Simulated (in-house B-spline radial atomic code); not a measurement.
Bk VIII (Bk7+): [Xe] 4f14 5d10 5f4 6s2 6p5 10s1 (an excited or competing configuration)

All numbers are computed (Dirac-Hartree-Fock, average of configuration; Fermi nucleus of rms radius 5.81532 fm) with a radial B-spline atomic code at the basis-set limit, not measured.

Z_r = [3n² - l(l+1)]/(2<r>); Z_e = n√(-2ε); the last column is Slater's effective charge. Values are occupation-weighted means over j. An effective charge above Z reflects the relativistic contraction of the inner shells.

| shell | electrons | ε (eV) | <r> (bohr) | Z_r | Z_e | Slater |
| --- | --- | --- | --- | --- | --- | --- |
| 1s | 2 | -132680 | 0.0126 | 119.03 | 98.75 | 96.70 |
| 2s | 2 | -25590 | 0.05201 | 115.37 | 86.74 | 92.85 |
| 2p | 6 | -21366 | 0.0491 | 101.84 | 79.26 | 92.85 |
| 3s | 2 | -6751 | 0.1356 | 99.52 | 66.83 | 85.75 |
| 3p | 6 | -5559.4 | 0.1401 | 89.22 | 60.64 | 85.75 |
| 3d | 10 | -4398.3 | 0.1296 | 81.03 | 53.94 | 75.85 |
| 4s | 2 | -1911.2 | 0.2934 | 81.81 | 47.41 | 69.25 |
| 4p | 6 | -1511.1 | 0.3153 | 72.96 | 42.15 | 69.25 |
| 4d | 10 | -1073.8 | 0.3287 | 63.88 | 35.54 | 57.85 |
| 4f | 14 | -651.42 | 0.3211 | 56.05 | 27.68 | 46.45 |
| 5s | 2 | -543.03 | 0.603 | 62.19 | 31.59 | 39.35 |
| 5p | 6 | -410.62 | 0.6726 | 54.27 | 27.47 | 39.35 |
| 5d | 10 | -256.83 | 0.7759 | 44.46 | 21.72 | 25.85 |
| 6s | 2 | -170.73 | 1.243 | 43.46 | 21.25 | 16.20 |
| 6p | 5 | -130.23 | 1.429 | 37.09 | 18.56 | 16.20 |
| 5f | 4 | -123.56 | 0.9945 | 31.68 | 15.07 | 17.95 |
| 10s | 1 | -19.952 | 8.235 | 18.21 | 12.11 | 8.00 |

The least bound orbital is 10s1/2 at -19.95 eV, and it is also the most diffuse (<r> = 8.235 bohr).

Spin-orbit splittings of the orbital energies (j = l + 1/2 above j = l - 1/2 when positive): 2p 5001 eV, 3p 1179 eV, 3d 230 eV, 4p 319.6 eV, 4d 57.99 eV, 4f 15.56 eV, 5p 80.88 eV, 5d 12.59 eV, 6p 18.61 eV, 5f 1.891 eV.

For the 1s electron the small component carries 14.4 % of the norm, the zero-frequency Breit interaction raises the level by 616.3 eV, self-energy by 435.9 eV, and vacuum polarisation lowers it by 117.9 eV.

The density falls to 0.001 bohr⁻³ at 3.014 bohr; Σ<r²> = 109.5 bohr² gives, by the non-relativistic formula and without the paramagnetism of open shells, a Langevin diamagnetic susceptibility of -86.73×10⁻⁶ cm³/mol.

Run time: the calculation behind this took 2.2 s of wall time on one thread (processor not recorded).
